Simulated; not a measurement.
C8H12Cl2FeN4 (relaxed from a model of cis-FeCl2(NCMe)4, whose bonding it doesn't keep). Total charge 0; quintet. Geometry PBE-D4/def2-SVP, basis def2-TZVP.

Cartesian coordinates in Å:
```
C -1.092 -0.524 -1.259
C -2.285 -1.345 -1.224
C -1.219 0.046 1.992
C -0.226 -0.970 2.297
C -0.235 3.343 0.248
C -1.263 4.027 1.006
C 1.361 -2.828 -0.827
C 2.621 -2.370 -1.390
Cl 2.697 0.377 0.836
Cl 2.609 1.101 -2.948
Fe 1.616 1.119 -0.982
N -0.100 0.095 -1.241
N -2.001 0.877 1.724
N 0.551 2.711 -0.347
N 0.341 -3.173 -0.364
H -2.786 -1.347 -2.213
H -2.984 -0.946 -0.461
H -1.983 -2.380 -0.956
H 0.786 -0.568 2.064
H -0.377 -1.869 1.665
H -0.280 -1.258 3.365
H -1.851 4.693 0.344
H -0.817 4.634 1.820
H -1.930 3.249 1.440
H 3.190 -1.826 -0.607
H 2.441 -1.645 -2.212
H 3.214 -3.224 -1.772
```

```csv
run,HOMO (eV),LUMO (eV)
A,-4.30,-4.03
B,-4.26,-3.58
C,-6.11,-1.65
D,-4.44,-3.03
```

Single mean-field runs in def2-TZVP are fitted with def2-universal-jkfit. In the quintet geometry the species has come apart into loosely held pieces.

HOMO and LUMO are taken over both spins.

**Question.** The runs used LDA (SPW92), PBE, PBE0, r2SCAN. Estimate which is which.

**Answer.** A LDA (SPW92) (0 % exact exchange); B PBE (0 % exact exchange); C PBE0 (25 % exact exchange); D r2SCAN (0 % exact exchange). Exact exchange lowers occupied and raises empty levels; among semilocal functionals meta-GGAs tend to open the gap a little, and such runs are hard to tell apart. The gap grows from 0.28 eV (LDA (SPW92)) to 4.46 eV (PBE0).

Run times: 4 timed runs behind this (inputs of 27 atoms) needed 4.6 to 9 s of wall time each, on one NVIDIA H100 GPU, with 2 threads of AMD EPYC 7R13. For example: PBE-D4/def2-TZVP single point, 4.6 s. Launch command: `dft run in.yaml --threads 2 --pin off --events-out ev --progress --plain --max-ram 22528MiB --backend cuda --devices 0, --max-vram 18GiB`. The hosts and some GPUs were shared, so the times are rough. The program was a development build.
